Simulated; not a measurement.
Results of a calculation; reference values are marked as such.
Ac III, configuration [Rn] 7s1.

Code: a radial shooting solver on a logarithmic mesh with Libxc functionals. Model: Dirac Kohn-Sham, PBE, spin-unpolarised, spherical densities, finite nucleus; Fermi nuclear charge, rms radius 5.6697 fm.

Energy parts (eV):
total: -701314.63
kinetic: 843590.03
electron-nucleus: -1795011.38
Hartree: 262350.78
exchange-correlation: -12244.05

Orbitals (lengths in bohr, moments of r in powers of bohr):
1s1/2: occ. 2; eigenvalue (eV) -106771.1; <r^4> 2.337e-07; small-component weight 1.18e-01
2s1/2: occ. 2; eigenvalue (eV) -19703.17; <r^4> 0.00003224; small-component weight 2.76e-02
2p1/2: occ. 2; eigenvalue (eV) -18994.33; <r^4> 0.00001859; small-component weight 2.77e-02
2p3/2: occ. 4; eigenvalue (eV) -15744.87; <r^4> 0.00003335; small-component weight 2.38e-02
3s1/2: occ. 2; eigenvalue (eV) -4923.025; <r^4> 0.001150; small-component weight 9.42e-03
3p1/2: occ. 2; eigenvalue (eV) -4597.642; <r^4> 0.0009800; small-component weight 9.38e-03
3p3/2: occ. 4; eigenvalue (eV) -3855.696; <r^4> 0.001502; small-component weight 8.22e-03
3d3/2: occ. 4; eigenvalue (eV) -3328.353; <r^4> 0.0009602; small-component weight 8.11e-03
3d5/2: occ. 6; eigenvalue (eV) -3175.255; <r^4> 0.001087; small-component weight 7.81e-03
4s1/2: occ. 2; eigenvalue (eV) -1233.495; <r^4> 0.02383; small-component weight 3.37e-03
4p1/2: occ. 2; eigenvalue (eV) -1087.773; <r^4> 0.02448; small-component weight 3.27e-03
4p3/2: occ. 4; eigenvalue (eV) -897.7261; <r^4> 0.03630; small-component weight 2.82e-03
4d3/2: occ. 4; eigenvalue (eV) -662.2617; <r^4> 0.03908; small-component weight 2.61e-03
4d5/2: occ. 6; eigenvalue (eV) -627.0209; <r^4> 0.04368; small-component weight 2.50e-03
4f5/2: occ. 6; eigenvalue (eV) -318.4984; <r^4> 0.05057; small-component weight 2.16e-03
4f7/2: occ. 8; eigenvalue (eV) -309.6226; <r^4> 0.05345; small-component weight 2.11e-03
5s1/2: occ. 2; eigenvalue (eV) -275.3720; <r^4> 0.4605; small-component weight 1.03e-03
5p1/2: occ. 2; eigenvalue (eV) -220.4416; <r^4> 0.5670; small-component weight 9.45e-04
5p3/2: occ. 4; eigenvalue (eV) -177.8217; <r^4> 0.8517; small-component weight 7.96e-04
5d3/2: occ. 4; eigenvalue (eV) -97.4865; <r^4> 1.575; small-component weight 6.11e-04
5d5/2: occ. 6; eigenvalue (eV) -91.3118; <r^4> 1.785; small-component weight 5.79e-04
6s1/2: occ. 2; eigenvalue (eV) -54.2410; <r^4> 11.57; small-component weight 2.44e-04
6p1/2: occ. 2; eigenvalue (eV) -38.8843; <r^4> 18.93; small-component weight 1.93e-04
6p3/2: occ. 4; eigenvalue (eV) -31.9770; <r^4> 30.02; small-component weight 1.55e-04
7s1/2: occ. 1; eigenvalue (eV) -14.6312; <r^4> 329.9; small-component weight 4.98e-05

The highest occupied level is 7s1/2 at -14.631 eV. The density falls to 0.001 e/bohr^3 at r = 4.54 bohr. Summed over all electrons, <r^2> = 67.92 bohr^2, which gives a Langevin (diamagnetic) susceptibility term of -53.8 x 10^-6 cm^3/mol. For comparison, the ionisation energy in NIST's Atomic Spectra Database is 17.44 eV (semi-empirical). In exact Kohn-Sham theory the highest level is minus the ionisation energy, but local and semilocal functionals leave it too shallow, through self-interaction and a potential that decays too fast; potentials with the right tail come closer. The electron density at the nucleus is 4.846e+06 e/bohr^3.

Beside tabulated values, note that spin-unpolarised runs miss the spin-polarisation part of the exchange energy of open shells.

The run behind this needed 0.2 s of wall time on one thread (processor not recorded).
